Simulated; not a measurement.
Input (CCSD(T)/cc-pwCVTZ):
A basis named .json is the Basis Set Exchange file of that set.

Input:
```yaml
crystal:
  periodic: [false, false, false]
  atoms:
    - {symbol: F, position_ang: [-0.67566523, -0.86675447, -1.05113861]}
    - {symbol: C, position_ang: [-0.53150033, -0.06471911, -0.00882361]}
    - {symbol: F, position_ang: [-0.72804288, -0.73213894, 1.11651482]}
    - {symbol: Cl, position_ang: [0.93072794, 0.86931502, -0.03149672]}
basis:
  gaussian:
    orbitals: cc-pwCVTZ.json
magnetization: {spin_polarized: true, initial_magnetization: 1}
correlation: {method: ccsd_t, electrons: outside_noble_gas}
```

Output:

```
Functional definition: HF
integrals: 1.11 GiB planned
1159 factors; integrals over basis functions are off by at most 4.5e-4 eV
mean field: 0.71 GiB planned
mean field evaluation 1: about -18944.3220 eV, gradient 2.5e1 eV
mean field evaluation 2: about -18944.3276 eV, gradient 2.5e1 eV
mean field evaluation 4: about -18947.0942 eV, gradient 3.1e0 eV
mean field evaluation 8: about -18947.2471 eV, gradient 1.6e-1 eV
mean field evaluation 16: about -18947.0879 eV, gradient 3.1e0 eV
mean field -18947.24778088 eV, -696.2985130414 hartree, gradient 2.4e-6 eV, S^2 0.758588; 0 other end points of the search recorded, 0 dependent functions left out
8 core orbitals not correlated
reference -18947.24778088 eV, -696.2985130414 hartree; 13, 12 occupied and 167, 168 virtual orbitals, 1159 factors
second order -22.82997312 eV of doubles, -0.00000000 eV of singles
coupled cluster: 1.91 GiB planned
cycle   1  -22.68409404 eV  change    1.5e-1 eV  update   9.8e-2
cycle   2  -23.17810672 eV  change   -4.9e-1 eV  update   2.9e-2
cycle   3  -23.29937898 eV  change   -1.2e-1 eV  update   1.7e-2
cycle   4  -23.28473832 eV  change    1.5e-2 eV  update   5.5e-3
cycle   5  -23.28346296 eV  change    1.3e-3 eV  update   2.7e-3
cycle   6  -23.28498845 eV  change   -1.5e-3 eV  update   9.4e-4
cycle   7  -23.28476470 eV  change    2.2e-4 eV  update   4.2e-4
cycle   8  -23.28484605 eV  change   -8.1e-5 eV  update   1.9e-4
cycle   9  -23.28487534 eV  change   -2.9e-5 eV  update   8.6e-5
cycle  10  -23.28479979 eV  change    7.6e-5 eV  update   3.2e-5
cycle  11  -23.28483660 eV  change   -3.7e-5 eV  update   1.5e-5
cycle  12  -23.28483292 eV  change    3.7e-6 eV  update   5.1e-6
perturbative correction -0.87456389 eV, -0.0321396301 hartree
Total energy: -18971.40717769 eV, -697.1863544983 hartree
```

It need not be the lowest isomer of its formula.
